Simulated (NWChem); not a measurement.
|  | SMILES | formula | geometry optimised at |
|---|---|---|---|
| A | [Ge]([Cl])[OH] | GeHOCl, singlet | PBE0/def2-SVP |
| B | C=CC(=C)F | C4H5F | PBE0/def2-SVP |
| C | O=C[SiH2]C[SiH3] | C2H8OSi2 | PBE-D3(BJ)/def2-SVP |
| D | [GaH2][PH2] | GaPH4 | PBE0/def2-SVP |

### Question
Rank by static isotropic polarisability, lowest first, as NWChem gives it at PBE/def2-SVPD. Flexible species stand in one conformer each, which need not be the lowest.

### Answer
A (53.3 bohr³), B (56.3 bohr³), D (63.8 bohr³), C (89.6 bohr³)
